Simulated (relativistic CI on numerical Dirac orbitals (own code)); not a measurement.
## Rg101+: sensitivity of the levels to the model

Base calculation: Dirac-Coulomb-Breit CI, separate exchange-only KLI orbitals for each configuration, QED by a radiative potential, unscaled Slater integrals.

Configuration list (outside the closed core 1s2): 2s²2p⁶, 2s²2p⁵3s, 2s²2p⁵3p, 2s²2p⁵3d, 2s2p⁶3s, 2s²2p⁵4s, 2s2p⁶3p, 2s²2p⁵4p, 2s²2p⁴3s², 2s²2p⁵4d, 2s²2p⁵4f, 2s2p⁶3d, 2s²2p⁴3s3p, 2s²2p⁵5s, 2s²2p⁴3s3d, 2s²2p⁵5p, 2s²2p⁴3p², 2s²2p⁵5d, 2s²2p⁵5f, 2s²2p⁵5g, 2s²2p⁴3p3d, 2s²2p⁴3d², 2s2p⁵3s², 2s2p⁶4s, 2s2p⁶4p, 2s2p⁵3s3p, 2s2p⁶4d, 2s2p⁶4f, 2s2p⁵3s3d, 2s2p⁵3p², 2s2p⁵3p3d, 2s2p⁶5s, 2s2p⁶5p, 2s2p⁶5d, 2s2p⁶5f, 2s2p⁶5g. Levels of other configurations are missing.

Variants: (1) one mean potential for all configurations; (2) non-relativistic limit. Shifts of the energy above 2s²2p⁶ ¹S0, in eV, for the lowest level and the first level of each name with at least 55 % of one term (blank where a level changes its place among those of its configuration and J or its character, or is not in the variant):

```tsv
Level	Base	Δ(1)	Δ(2)
2s²2p⁶ ¹S0	0.0	0.0	0.0
2s²2p⁵3s ³P°2	17973.8	-5.0	+2775.5
2s²2p⁵3s ¹P°1	17990.7	-5.0	
2s²2p⁵3p ³D3	21216.5	-4.6	-282.2
2s²2p⁵3p ¹P1	21219.1	-4.6	
2s²2p⁵3p ³P2	21242.2	-4.6	
2s²2p⁵3p ¹S0	21347.8	-2.7	
2s²2p⁵3d ³P°0	21486.9	-5.5	-325.5
2s²2p⁵3d ³P°1	21499.8	-5.5	-338.4
2s²2p⁵3d ³F°4	22040.2	-5.4	-861.6
2s²2p⁵3d ³D°3	22071.5	-5.4	
2s²2p⁵3d ¹P°1	22113.5	-5.4	
2s²2p⁵4s ³P°2	27400.6	-7.0	+591.7
2s²2p⁵4s ¹P°1	27406.0	-7.0	
2s²2p⁵3s ³P°0	28440.4	-4.1	-7691.1
2s²2p⁵3s ³P°1	28441.3	-4.1	
2s²2p⁵3p ³D1	28696.6	-4.1	
2s²2p⁵4p ³D3	28720.8	-6.7	-649.9
2s²2p⁵4p ³P2	28730.6	-6.7	
2s²2p⁵4d ³P°0	28823.1	-7.2	-662.8
2s²2p⁵4d ³P°1	28827.6	-7.2	-667.3
2s²2p⁵4d ³F°4	29062.0	-7.2	-896.2
```

At this charge energies of transitions that change n are usually good to better than 1 %, and those within a shell (Δn = 0) to a few per cent.

Ionisation energy from the two ground configurations alone: base 38146.4 eV.

LS names give the leading component of a level, which can be under half, so a name can repeat, a term be missing and a line seem to break the LS rules.

Timing: 3 timed runs behind this took 0.87 to 3.1 s of wall time each, on one thread (processor not recorded).
